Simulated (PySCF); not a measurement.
## Static response to an electric field

Species: C₅H₆F₂.
Structure used (GFN2-xTB), in Å, numbered top down from 1:
```
atom  x, y, z in Å
F1    -0.5034   -1.2914   -1.9612
C2     0.6008   -0.7380   -1.3457
C3     0.2315   -0.1199   -0.0467
C4     0.4213    1.2748    0.4801
C5    -0.9465    0.6692    0.4514
C6    -0.5783   -0.6179    1.0984
F7    -0.0390   -0.6093    2.3589
H8     1.3229   -1.5526   -1.2175
H9     1.0027    0.0150   -2.0327
H10    0.9198    1.4058    1.4315
H11    0.6356    2.0534   -0.2412
H12   -1.8634    1.0047    0.0185
H13   -1.2085   -1.4933    0.9885
```

Level: wB97X-D/def2-SVPD (PySCF), static field, nuclei fixed, core orbitals frozen in the response. The polarisability tensor in these axes (au):

```
x   52.96  1.00 -2.83
y    1.00 56.80  1.87
z   -2.83  1.87 57.46
```

Diagonalise the tensor; give its mean and Δα, where Δα² is half the sum of the squared differences of the eigenvalues.

Principal values 51.07, 56.66 and 59.50 au; mean 55.74 au = 8.26 Å³ = 9.19 × 10⁻⁴⁰ C²·m²/J; Δα = 7.43 au (13 % of the mean).

What is the dipole moment, and where does it point?

(0.57, 1.12, -1.26) D, 1.78 D in size, pointing from the negative to the positive side. Measured along this direction, the outermost atoms are F7 and H13 at the negative end and H9 and H11 at the positive end.

Orientational against electronic polarisability at 500 K (dilute gas, rigid molecules)?

In Gaussian units μ²/3kT = 15.34 Å³ against 8.26 Å³, a ratio of 1.86; the Debye molar polarisation (4π/3)N_A(α + μ²/3kT) is 59.5 cm³/mol, leaving out the vibrational part.

Sum over states: ᾱ = Σ f/ω², ω in Eh. What share falls to these 8 lowest TDDFT singlets (eV, f)? 8.07, 0.0829; 8.26, 0.0223; 8.52, 0.0241; 8.70, 0.0163; 8.94, 0.0259; 9.05, 0.0472; 9.23, 0.0508; 9.25, 0.0229.

They add up to 2.90 au, 5.2 % of the 55.74 au; the largest single term is 0.94 au, from the state at 8.07 eV. Terms in order: 0.94, 0.24, 0.25, 0.16, 0.24, 0.43, 0.44, 0.20 au. Higher excitations give the rest. The strengths listed sum to 0.292.

What molar refraction does this α imply?

Lorentz–Lorenz: R = (4π/3)N_A α = 2.5225 cm³/(mol·Å³) × 8.26 Å³ = 20.8 cm³/mol, in the limit of long wavelengths.

Refractivity n − 1 of an ideal gas of it at 273.15 K and 1 atm, from the electronic α?

N = p/kT = 2.6868 × 10¹⁹ cm⁻³, so n − 1 = 2π × N × 8.26 × 10⁻²⁴ cm³ = 1394 × 10⁻⁶ at long wavelengths, for an ideal gas.

Directions of the eigenvectors, and the extent of the frame along each?

Largest value along (-0.29, 0.47, 0.83), where the nuclei span 3.82 Å; middle along (0.46, 0.83, -0.31), 4.18 Å; least along (0.84, -0.30, 0.46), 3.08 Å. The strongest response doesn't lie along the longest of the three spans.

Geometry: GFN2-xTB, one conformer, isolated molecule.

Note: wB97X-D ran without an empirical dispersion term, which enters the total energy and its gradient alone.

Timing: the TDDFT wB97X-D/def2-SVPD run behind this (13 atoms in its input) needed 32 s on one thread (processor not recorded).
